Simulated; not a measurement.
Reactions of C$_{3}$H$_{8}$BClO$_{2}$ (`CC(C)OB(O)Cl`).

Calculated with an electronic-structure code (gas phase, PBE0-D4/def2-TZVP geometries, no zero-point term in ΔE). CCSD(T)/CBS is the MP2 limit (def2-TZVPP, def2-QZVPP) plus CCSD(T) − MP2 in def2-TZVPP, frozen cores. This one scheme is used for every species. DFT in def2-TZVPP. Elements past krypton have def2 core potentials. For In outer-core shells are correlated without core-valence functions, which leaves a few kJ/mol of doubt a bond. Scalar relativity is left out up to krypton. One conformer a species, not always the lowest. Close contacts that the SMILES don't draw, and that count in the energies: Cl···Al 2.56 Å in `C[CH]([AlH2])[SiH2]Cl`; Cl···Al 2.56 Å in `C[CH]([AlH2])B(O)Cl`.

```json
{"reaction": "`CC(C)OB(O)Cl` + `C=CC=N` → `N=CB(O)Cl` + `C=COC(C)C`", "ωB97X-V (kJ/mol)": "150", "CCSD/CBS(def2) (kJ/mol)": "158", "CCSD(T)/CBS(def2) (kJ/mol)": "156"}
{"reaction": "`CC(C)OB(O)Cl` + `C=CC=S` → `OB(Cl)C=S` + `C=COC(C)C`", "ωB97X-V (kJ/mol)": "159", "CCSD/CBS(def2) (kJ/mol)": "168", "CCSD(T)/CBS(def2) (kJ/mol)": "165"}
{"reaction": "`CC(C)OB(O)Cl` + `[F][Zn-]1[O]C(C(F)(F)F)=CC(C(F)(F)F)=[O+]1` → `O[B-]1(Cl)OC(C(F)(F)F)=CC(C(F)(F)F)=[O+]1` + `CC(C)[O][Zn][F]`", "ωB97X-V (kJ/mol)": "116", "CCSD/CBS(def2) (kJ/mol)": "129", "CCSD(T)/CBS(def2) (kJ/mol)": "122"}
{"reaction": "`CC(C)OB(O)Cl` + `[OH][InH][SH]` → `C[CH](C)[In]([OH])[SH]` + `OB(O)Cl`", "ωB97X-V (kJ/mol)": "-23", "CCSD/CBS(def2) (kJ/mol)": "-39", "CCSD(T)/CBS(def2) (kJ/mol)": "-41"}
{"reaction": "`CC(C)OB(O)Cl` + `CC(=O)O` → `CC(=O)OC(C)C` + `OB(O)Cl`", "ωB97X-V (kJ/mol)": "-6", "CCSD/CBS(def2) (kJ/mol)": "-7", "CCSD(T)/CBS(def2) (kJ/mol)": "-8"}
{"reaction": "`CC(C)OB(O)Cl` + `C[CH]([AlH2])[SiH2]Cl` → `C[CH]([AlH2])B(O)Cl` + `CC(C)O[SiH2]Cl`", "ωB97X-V (kJ/mol)": "19", "CCSD/CBS(def2) (kJ/mol)": "17", "CCSD(T)/CBS(def2) (kJ/mol)": "17"}
{"reaction": "`CC(C)OB(O)Cl` + `C=CCF` → `OB(Cl)CF` + `C=COC(C)C`", "ωB97X-V (kJ/mol)": "162", "CCSD/CBS(def2) (kJ/mol)": "172", "CCSD(T)/CBS(def2) (kJ/mol)": "169"}
{"reaction": "`CC(C)OB(O)Cl` + `C=C[SiH2]N` → `N[SiH2]B(O)Cl` + `C=COC(C)C`", "ωB97X-V (kJ/mol)": "194", "CCSD/CBS(def2) (kJ/mol)": "205", "CCSD(T)/CBS(def2) (kJ/mol)": "202"}
```

Largest T1 diagnostic: 0.016, for `C=CC=S`.

Wall times of runs on species here (6 to 18 atoms): PBE0-D4/def2-TZVPP single point (21 runs), 1.1 to 13 s each on 2 to 11 threads, plus one NVIDIA H100 GPU for 9 of the runs; wB97X-V/def2-TZVPP single point (21 runs), 2.8 to 28 s each on 2 to 11 threads, plus one NVIDIA H100 GPU for 9 of the runs; PBE0-D4/def2-TZVP relaxation (21 runs), 9 s to 2.9 min each on 2 to 11 threads, plus one NVIDIA H100 GPU for 9 of the runs; PBE0-D4/def2-TZVP vibrational analysis (11 runs), 43 s to 5.3 min each on 2 to 11 threads, plus one NVIDIA H100 GPU for 2 of the runs. They ran on various AMD EPYC and Arm Neoverse processors (where recorded). Some hosts and some GPUs were shared, so the times are rough. The program was a development build.
